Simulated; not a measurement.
Values are calculated unless marked as measured or tabulated.
Nd4+, 56 electrons, occupied as [Kr] 4d10 4f2.25 5s1.75 5p6 (fractional occupations, a model configuration). Code: a radial shooting solver on a logarithmic mesh with Libxc functionals. Model: scalar-relativistic Kohn-Sham, AM05, spin-polarised, spherical densities, finite nucleus; open shells are filled with parallel spins first (spin-orbit coupling, left out, can overturn this in heavy ions); Fermi nuclear charge, rms radius 4.9123 fm.

Unscreened Slater integrals over Kohn-Sham orbitals (eV). They are taken over the spin-up orbitals.

F0(4f,4f): 27.705
F2(4f,4f): 13.248
F4(4f,4f): 8.3252
F6(4f,4f): 5.9928
F0(4f,5p): 18.428
F2(4f,5p): 6.7150
G2(4f,5p): 3.4824
G4(4f,5p): 2.7337
F0(4f,5s): 20.211
G3(4f,5s): 3.9670
F0(4f,4d): 30.793
F2(4f,4d): 14.812
F4(4f,4d): 9.4631
G1(4f,4d): 17.505
G3(4f,4d): 10.978
G5(4f,4d): 7.7583
F0(5p,5p): 15.535
F2(5p,5p): 8.4432
F0(5p,5s): 16.410
G1(5p,5s): 11.101
F0(5p,4d): 19.262
F2(5p,4d): 5.7126
G1(5p,4d): 1.6356
G3(5p,4d): 1.6039
F0(5s,5s): 17.510
F0(5s,4d): 21.308
G2(5s,4d): 2.3751
F0(4d,4d): 35.047
F2(4d,4d): 17.840
F4(4d,4d): 11.941

Derived for the open shells (J is the average intra-shell exchange parameter used in DFT+U). 4f: F4/F2 = 0.628, F6/F2 = 0.452, J = (286 F2 + 195 F4 + 250 F6)/6435 = 1.074 eV.

Run time: the run behind this needed 0.37 s of wall time on one thread (processor not recorded).
